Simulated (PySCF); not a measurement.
Isomers of C7H9FO and their computed core-level spectra.

Method used: PySCF, delta-SCF UKS SCAN, pcX-2 on the ionised atom, pcseg-1 elsewhere, spin-free X2C. Geometries: PBE0-D3(BJ)/def2-SVP; isolated species, one conformer each.

Line lists (1s up to Mg, 2p3/2 beyond; areas count atoms within a level, one atom standing for each set equivalent by bonding):
1. C 1s: 290.79 (area 1), 290.87 (area 1), 290.87 (area 1), 290.91 (area 1), 290.91 (area 1), 292.81 (area 1), 293.28 (area 1) eV; O 1s: 537.79 eV; F 1s: 692.29 eV
2. C 1s: 289.98 (area 1), 290.05 (area 1), 290.64 (area 1), 290.70 (area 1), 292.13 (area 1), 292.28 (area 1), 292.73 (area 1) eV; O 1s: 538.54 eV; F 1s: 692.30 eV
3. C 1s: 290.39 (area 1), 290.66 (area 1), 290.99 (area 1), 291.13 (area 1), 291.61 (area 1), 292.05 (area 1), 292.42 (area 1) eV; O 1s: 538.71 eV; F 1s: 692.63 eV
4. C 1s: 290.02 (area 1), 290.59 (area 1), 290.78 (area 1), 290.81 (area 1), 291.39 (area 1), 292.30 (area 1), 294.10 (area 1) eV; O 1s: 538.87 eV; F 1s: 692.16 eV
5. C 1s: 290.27 (area 1), 290.50 (area 1), 290.89 (area 1), 291.80 (area 1), 292.05 (area 1), 292.07 (area 1), 293.50 (area 1) eV; O 1s: 538.24 eV; F 1s: 691.90 eV

Structures:
A. `C#C[C@@H]1CC[C@@]1(F)OC`
B. `O=C[C@@]12CC[C@@H]1C[C@@H]2F`
C. `C1(=C)[C@@H](F)[C@H](OC)C1=C`
D. `C=C[C@H]1CCC(F)=CO1`
E. `CC#C[C@]1(F)CCOC1`

Task: Which list belongs to which compound?

Result: 
- 1 = B: another candidate has the same counts of sites, so positions decide. C 1s: 290.79 sp3 carbon at a ring junction, 290.87 four-membered-ring carbon, 290.87 four-membered-ring carbon, 290.91 sp3 carbon at a ring junction, 290.91 four-membered-ring carbon, 292.81 sp3 C–F carbon, 293.28 aldehyde carbon; O 1s: 537.79 aldehyde oxygen; F 1s: 692.29 alkyl fluorine.
- 2 = C: another candidate has the same counts of sites, so positions decide. C 1s: 289.98 terminal =CH2 carbon, 290.05 terminal =CH2 carbon, 290.64 fully substituted alkene carbon, 290.70 fully substituted alkene carbon, 292.13 sp3 carbon bound to oxygen, 292.28 methoxy carbon, 292.73 sp3 C–F carbon; O 1s: 538.54 ether oxygen; F 1s: 692.30 alkyl fluorine.
- 3 = D: another candidate has the same counts of sites, so positions decide. C 1s: 290.39 terminal =CH2 carbon, 290.66 alkene CH carbon, 290.99 ring CH2 carbon, 291.13 allylic carbon, 291.61 vinylic carbon bearing oxygen, 292.05 vinylic C–F carbon, 292.42 sp3 carbon bound to oxygen; O 1s: 538.71 cyclic ether oxygen; F 1s: 692.63 vinyl fluorine.
- 4 = A: another candidate has the same counts of sites, so positions decide. C 1s: 290.02 terminal alkyne carbon, 290.59 alkyne carbon, 290.78 four-membered-ring carbon, 290.81 four-membered-ring carbon, 291.39 propargylic carbon, 292.30 methoxy carbon, 294.10 sp3 C–F carbon; O 1s: 538.87 ether oxygen; F 1s: 692.16 alkyl fluorine.
- 5 = E: another candidate has the same counts of sites, so positions decide. C 1s: 290.27 alkyne carbon, 290.50 alkyne carbon, 290.89 ring CH2 carbon, 291.80 propargylic carbon, 292.05 sp3 carbon bound to oxygen, 292.07 sp3 carbon bound to oxygen, 293.50 sp3 C–F carbon; O 1s: 538.24 cyclic ether oxygen; F 1s: 691.90 alkyl fluorine.

3 of these hole states are spin-contaminated (⟨S²⟩ up to 0.93, against 0.75; counted from 0.85) and less certain.

Cost: 5 timed runs behind this (inputs of 18 atoms) took 2.4 to 6 min of wall time each (median 5.1 min), on one thread (processor not recorded).
